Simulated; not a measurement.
Neutral bismuth, configuration [Xe] 4f14 5d10 6p3 6d2 (not the ground configuration). Calculated with a radial shooting solver on a logarithmic mesh with Libxc functionals: Dirac Kohn-Sham, Wu-Cohen GGA, spin-unpolarised, spherical densities, point nucleus; open shells fill j = l - 1/2 first.

Unscreened Slater integrals over Kohn-Sham orbitals (eV). Large and small components are both included. Empty in this configuration: 6d5/2.

F0(6d3/2,6d3/2): 4.4637
F2(6d3/2,6d3/2): 2.2563
F0(6d3/2,6p3/2): 5.5938
F2(6d3/2,6p3/2): 2.1742
G1(6d3/2,6p3/2): 2.0899
G3(6d3/2,6p3/2): 1.2812
F0(6d3/2,6p1/2): 5.6863
G1(6d3/2,6p1/2): 1.5963
F0(6d3/2,5d5/2): 5.9597
F2(6d3/2,5d5/2): 0.84200
G2(6d3/2,5d5/2): 0.17749
G4(6d3/2,5d5/2): 0.14620
F0(6d3/2,6d5/2): 4.3749
F2(6d3/2,6d5/2): 2.2105
G2(6d3/2,6d5/2): 2.2084
G4(6d3/2,6d5/2): 1.4257
F0(6p3/2,6p3/2): 8.8918
F2(6p3/2,6p3/2): 4.8079
F0(6p3/2,6p1/2): 9.3793
G2(6p3/2,6p1/2): 4.9069
F0(6p3/2,5d5/2): 11.011
F2(6p3/2,5d5/2): 3.3976
G1(6p3/2,5d5/2): 1.2306
G3(6p3/2,5d5/2): 1.0703
F0(6p3/2,6d5/2): 5.4082
F2(6p3/2,6d5/2): 2.0219
G1(6p3/2,6d5/2): 1.8477
G3(6p3/2,6d5/2): 1.1374
F0(6p1/2,6p1/2): 9.9874
F0(6p1/2,5d5/2): 12.177
G3(6p1/2,5d5/2): 1.6153
F0(6p1/2,6d5/2): 5.4895
G3(6p1/2,6d5/2): 0.86560
F0(5d5/2,5d5/2): 19.841
F2(5d5/2,5d5/2): 10.403
F4(5d5/2,5d5/2): 6.9636
F0(5d5/2,6d5/2): 5.7357
F2(5d5/2,6d5/2): 0.76884
F4(5d5/2,6d5/2): 0.27419
G0(5d5/2,6d5/2): 0.13618
G2(5d5/2,6d5/2): 0.16785
G4(5d5/2,6d5/2): 0.13684
F0(6d5/2,6d5/2): 4.2919
F2(6d5/2,6d5/2): 2.1722
F4(6d5/2,6d5/2): 1.4025

The run behind this took 0.28 s of wall time on one thread (processor not recorded).
